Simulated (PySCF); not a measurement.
H₃Si₂, charge +1, singlet, at a GFN2-xTB geometry (a state made from the parent by changing its charge), with bond 3-1 at 2.0 times its length. Base run: B3LYP/STO-3G (PySCF).

Geometry (Å):
```xyz
5

Si     1.0897    -0.5710     0.1554
Si    -0.9601     0.4568    -0.1102
H      2.8881     1.4555    -1.1192
H     -1.7966     1.6002    -0.5478
H     -2.0075    -0.4444     0.3959
```
Charge +1, spin multiplicity 1.
All else is at PySCF's defaults.
Base energy -573.54817 Eh.

Each row names what was changed in the base input (with any setting that the change needs).

| change | ΔE vs base (mEh) | SCF cycles | outcome |
|---|---|---|---|
| base | 0.000 | 45 | converged |
| conv_tol = 1e-4 | 0.458 | 41 | converged |
| diis = off; damp = 0.3 (with mf.diis_start_cycle = 200; with mf.max_cycle = 150) | - | 150 | not converged |
| conv_tol_grad = 1e-3 | 0.000 | 45 | converged |
| solver = newton; init_guess = 1e | 0.000 | - | converged |
| DIIS = EDIIS | - | 50 | not converged |
| level_shift = 0.3 (with mf.max_cycle = 100) | - | 100 | not converged |
| diis_space = 2 | - | 50 | not converged |
| diis_space = 20 | 0.000 | 26 | converged |
| conv_tol = 1e-7 | 0.000 | 44 | converged |
| diis_space = 4 | - | 50 | not converged |
| conv_tol = 1e-6 | 0.001 | 43 | converged |
| diis = off; damp = 0.6 (with mf.diis_start_cycle = 200; with mf.max_cycle = 150) | - | 150 | not converged |
